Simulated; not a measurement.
Reactions of C₂H₅FSn (`C[CH2][Sn][F]`).

Calculated with an electronic-structure code (gas phase, PBE0-D4/def2-TZVP geometries, no zero-point term in ΔE). CCSD(T)/CBS is the MP2 limit (def2-TZVPP, def2-QZVPP) plus CCSD(T) − MP2 in def2-TZVPP, frozen cores. This one scheme is used for every species. Triplets are unrestricted, without spin–orbit coupling. Elements past krypton have def2 core potentials. For Br, Mg, Sn outer-core shells are correlated without core-valence functions, which leaves a few kJ/mol of doubt a bond. Scalar relativity is left out up to krypton. One conformer a species, not always the lowest.

(1) Order these by ΔE at CCSD(T)/CBS, lowest first. (An estimate is asked.)
A. `C[CH2][Sn][F]` → `[CH3][Sn][F]` + `[CH2]` (triplet)
B. `C[CH2][Sn][F]` + H₂ → `[CH3][Sn][F]` + CH₄
C. `C[CH2][Sn][F]` + `[NH2][Zn][SH]` → `C[S][Zn][NH2]` + `[CH3][Sn][F]`
D. `C[CH2][Sn][F]` + HBr → `C[CH2][Sn][Br]` + H–F
E. `C[CH2][Sn][F]` + `C[CH2][Mg][OH]` → `C[CH2][Sn][OH]` + `C[CH2][Mg][F]`
F. `C[CH2][Sn][F]` → `C=[CH][SnH2][F]`
G. `C[CH2][Sn][F]` + `[F][Mg][Br]` → `[F][Sn][F]` + `C[CH2][Mg][Br]`

Largest T1 diagnostic: 0.017, for `[F][Sn][F]`.

Answers

(1) B (-80.3 kJ/mol), D (-55.2 kJ/mol), E (-24.2 kJ/mol), C (+14.3 kJ/mol), G (+50.1 kJ/mol), F (+123.2 kJ/mol), A (+422.9 kJ/mol).

Wall times of runs on species here: PBE0-D4/def2-TZVP vibrational analysis (17 runs), 0.15 s to 2 min each. They ran on 2 to 4 threads of various AMD EPYC, Arm Neoverse and Intel Xeon processors (where recorded), plus one NVIDIA H100 GPU for one of the runs. Some shared hosts and GPUs; development build.
